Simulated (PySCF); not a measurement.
Several orderings of computed values.

Species are written as SMILES; each is one conformer at its optimised geometry, gas phase, non-relativistic unless stated; the electronic structure was computed with PySCF and density fitting.

The conformers computed, where there is a choice (atom-mapped SMILES and torsion angles):
- `[CH:1]#[C:2][CH2:3][C:4]([F:5])([F:6])[CH2:7][Cl:8]`: C2–C3–C4–F5 180°, C3–C4–C7–Cl8 53°
- `[CH:1]#[C:2]/[CH:3]=[C:4](/[C:5]#[CH:6])[O:7][CH2:8][CH3:9]`: C3–C4–O7–C8 6°, C4–O7–C8–C9 79°
- `[CH3:1][C:2](=[S:3])[C@H:4]1[C@@H:5]2[CH2:6][C@H:7]12`: C1–C2–C4–C5 145°
- `[CH3:1][c:2]1[cH:3][cH:4][cH:5][c:6]([CH:7]=[O:8])[cH:9]1`: C5–C6–C7–O8 0°
- `[CH:1]#[C:2][CH:3]([C:4]#[CH:5])[C@@H:6]1[CH2:7][CH2:8][O:9]1`: C2–C3–C6–C7 43°

The conformers of `FC1=C[C@@H](F)[C@H](Cl)C1` aren't listed.

Task: Rank by lowest singlet excitation, lowest first (TDDFT PBE0/def2-SVPD at GFN2-xTB geometries).
A. `Cc1cccc(C=O)c1`
B. `C#CC(C#C)[C@@H]1CCO1`
C. `C#C/C=C(/C#C)OCC`
D. `CC([C@@H]1[C@@H]2[C@H]1C2)=S`
E. `C#CCC(F)(F)CCl`
F. `FC1C[C@H]([C@H](F)C=1)Cl`
G. `CN[SiH3]`
H. `C[C@@H]1S[C@H]1C`

Result: D (2.55 eV), A (3.71 eV), C (4.70 eV), H (4.91 eV), G (5.65 eV), B (6.45 eV), E (6.67 eV), F (6.79 eV).

Task: Rank by static isotropic polarisability, lowest first (PBE0/def2-SVPD at GFN2-xTB geometries).
A. `C#CCC(F)(F)CCl`
B. `C[C@@H]1S[C@H]1C`
C. `C#CC(C#C)[C@@H]1CCO1`
D. `CN[SiH3]`
E. `c1ccc2c(c1)CCO2`
F. `Cc1cccc(C=O)c1`
G. `C#C/C=C(/C#C)OCC`

Result: D (49.4 au), B (68.3 au), A (71.5 au), C (89.0 au), E (91.3 au), F (96.7 au), G (104.7 au).

Task: Rank by smallest rotational constant, lowest first (GFN2-xTB).
A. `C[C@@H]1S[C@H]1C`
B. `CN[SiH3]`
C. `C1=CC=C2OCCC2=C1`
D. `Cc1cccc(C=O)c1`
E. `C#CC(C#C)[C@@H]1CCO1`

Result: D (0.871 GHz), E (1.065 GHz), C (1.118 GHz), A (2.398 GHz), B (4.882 GHz).

Task: Rank by electronic spatial extent ⟨r²⟩ about the centre of nuclear charge, lowest first (PBE0/def2-SVPD at GFN2-xTB geometries).
A. `C#CC(C#C)[C@@H]1CCO1`
B. `C[C@@H]1S[C@H]1C`
C. `C#C/C=C(/C#C)OCC`
D. `C1=CC=C2OCCC2=C1`
E. `CC(=S)[C@H]1[C@@H]2C[C@@H]21`
F. `C#CCC(F)(F)CCl`

Result: B (572 bohr²), E (965 bohr²), D (1053 bohr²), F (1129 bohr²), A (1167 bohr²), C (1320 bohr²).

Task: Give the two extremes of that set in Å².

Result: `C[C@@H]1S[C@H]1C`: 160 Å²; `C#C/C=C(/C#C)OCC`: 370 Å².

Task: Rank by dipole moment, lowest first (PBE0/def2-SVPD at GFN2-xTB geometries).
A. `Cc1cccc(C=O)c1`
B. `C[C@@H]1S[C@H]1C`
C. `C#CCC(F)(F)CCl`
D. `C(#C)C(C#C)[C@H]1OCC1`
E. `CN[SiH3]`
F. `C#C/C=C(/C#C)OCC`

Result: F (0.83 D), E (1.05 D), C (1.35 D), D (1.63 D), B (2.23 D), A (3.98 D).

Task: By how much do the two ends of that ranking differ?

Result: By 3.15 D, between `Cc1cccc(C=O)c1` and `C#C/C=C(/C#C)OCC`.

Task: Rank by lowest triplet excitation (Tamm–Dancoff), lowest first (TDA PBE0/def2-SVPD at GFN2-xTB geometries).
A. `c1cc(cc(c1)C=O)C`
B. `CC(=S)[C@H]1[C@@H]2C[C@@H]21`
C. `c1ccc2c(c1)CCO2`
D. `C#C/C=C(/C#C)OCC`
E. `C[C@@H]1S[C@H]1C`

Result: B (2.09 eV), D (2.81 eV), A (3.18 eV), C (3.97 eV), E (4.47 eV).

Task: By how much do the two ends of that ranking differ?

Result: By 2.38 eV, between `C[C@@H]1S[C@H]1C` and `CC(=S)[C@H]1[C@@H]2C[C@@H]21`.

Time and hardware: 9 timed runs behind this (TDDFT PBE0/def2-SVPD; inputs of 10 to 17 atoms) took 6.3 s to 3.8 min of wall time each (median 41 s), on one thread of various Arm Neoverse and Intel Xeon processors (where recorded). Some hosts were shared, so the times are rough.
